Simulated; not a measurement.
One change: `[AlH2][O]C[SiH3]` becomes `[AlH2][O]CCCl`.

PBE0-D4/def2-TZVP geometries, multiplicity 1. Each molecule was computed in one conformer, which needn't be the lowest.

```tsv
property	`[AlH2][O]C[SiH3]`
zero-point energy (PBE0-D4/def2-TZVP) / kJ/mol	183.6
LUMO energy (PBE0/def2-TZVPP) / eV	-1.08
HOMO–LUMO gap (PBE0/def2-TZVPP) / eV	6.60
size of the dipole moment (PBE/def2-TZVPP) / D	0.92
HOMO–LUMO gap (B3LYP/def2-TZVPP) / eV	6.18
HOMO–LUMO gap (ωB97M-V/def2-TZVPP) / eV	10.50
```

(1) Give the same properties after the change, and the shifts. (An estimate is asked.)

## Answers

(1) The calculation gave: 
| property | `[AlH2][O]CCCl` | shift |
| --- | --- | --- |
| zero-point energy (PBE0-D4/def2-TZVP) / kJ/mol | 198.2 | 14.6 |
| LUMO energy (PBE0/def2-TZVPP) / eV | -1.22 | -0.14 |
| HOMO–LUMO gap (PBE0/def2-TZVPP) / eV | 7.07 | 0.47 |
| size of the dipole moment (PBE/def2-TZVPP) / D | 1.37 | 0.45 |
| HOMO–LUMO gap (B3LYP/def2-TZVPP) / eV | 6.61 | 0.43 |
| HOMO–LUMO gap (ωB97M-V/def2-TZVPP) / eV | 10.99 | 0.49 |

With PBE0 the HOMO falls by 0.62 eV and the LUMO falls by 0.14 eV, so the gap widens by about 0.48 eV. PBE moves the HOMO by -0.53 eV and ωB97M-V by -0.65 eV. Dipoles are sizes alone; their direction can turn.

B3LYP here is the variant with VWN-RPA as its local correlation; programs differ in this.

Positive LUMOs are unbound, so they and the gaps depend on the basis.

Wall times of runs on species here (11 atoms): PBE0-D4/def2-TZVPP single point (2 runs), 4.4 to 4.9 s each; B97M-V/def2-TZVPP single point (2 runs), 12 to 16 s each; wB97M-V/def2-TZVPP single point (2 runs), 14 to 20 s each; PBE0-D4/def2-TZVP relaxation (2 runs), 51 to 54 s each; PBE0-D4/def2-TZVP vibrational analysis (2 runs), 3.1 to 3.6 min each. They ran on 2 to 4 threads of Arm Neoverse V1. The hosts were shared with other jobs. The program was a development build.
